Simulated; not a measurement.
C₂H₈FNSi (`CC(N)[SiH2]F`), 13 atoms. The species carries charge 0 and has multiplicity 1. All runs use 4 threads of an Intel Xeon Platinum 8488C on a shared host. Correlated methods freeze the cores.

(1) How many basis functions does each run have, and how long does it take? RKS PBE0-D4/def2-QZVPP energy; RHF-MP2/def2-QZVPP energy; RKS ωB97M-V/def2-QZVPP energy; RKS ωB97M-V/def2-SVP energy; RHF-CCSD(T)/def2-TZVPP energy; RKS r2SCAN0-D4/def2-TZVPP energy; RKS PBE-D4/def2-TZVPP energy and forces; RKS BHLYP-D4/def2-TZVPP energy; RKS PBE0-D4/def2-SVP energy; RKS SPW92 (LDA)/def2-TZVPP energy; direct RPA on PBE orbitals/def2-TZVPP energy; RHF-CCSD(T)/def2-SVP energy. (An estimate is asked.)

Answers

(1) The calculation gave: Other jobs shared the machine, so times are rough.

```json
{"level": "RKS PBE0-D4/def2-SVP", "job": "energy", "functions": "114", "wall time": "0.85 s", "peak host memory (GiB)": "0.28"}
{"level": "RKS SPW92 (LDA)/def2-TZVPP", "job": "energy", "functions": "278", "wall time": "1.1 s", "peak host memory (GiB)": "0.4"}
{"level": "RKS PBE-D4/def2-TZVPP", "job": "energy and forces", "functions": "278", "wall time": "2 s", "peak host memory (GiB)": "0.41"}
{"level": "RKS BHLYP-D4/def2-TZVPP", "job": "energy", "functions": "278", "wall time": "2.5 s", "peak host memory (GiB)": "0.76"}
{"level": "RKS ωB97M-V/def2-SVP", "job": "energy", "functions": "114", "wall time": "2.5 s", "peak host memory (GiB)": "0.39"}
{"level": "RKS r2SCAN0-D4/def2-TZVPP", "job": "energy", "functions": "278", "wall time": "3.3 s", "peak host memory (GiB)": "0.77"}
{"level": "RHF-CCSD(T)/def2-SVP", "job": "energy", "functions": "114", "wall time": "4.2 s", "peak host memory (GiB)": "0.64"}
{"level": "direct RPA on PBE orbitals/def2-TZVPP", "job": "energy", "functions": "278", "wall time": "4.4 s", "peak host memory (GiB)": "0.77"}
{"level": "RKS PBE0-D4/def2-QZVPP", "job": "energy", "functions": "538", "wall time": "7 s", "peak host memory (GiB)": "2.1"}
{"level": "RKS ωB97M-V/def2-QZVPP", "job": "energy", "functions": "538", "wall time": "15 s", "peak host memory (GiB)": "2.5"}
{"level": "RHF-MP2/def2-QZVPP", "job": "energy", "functions": "538", "wall time": "20 s", "peak host memory (GiB)": "4.1"}
{"level": "RHF-CCSD(T)/def2-TZVPP", "job": "energy", "functions": "278", "wall time": "2.1 min", "peak host memory (GiB)": "8.1"}
```
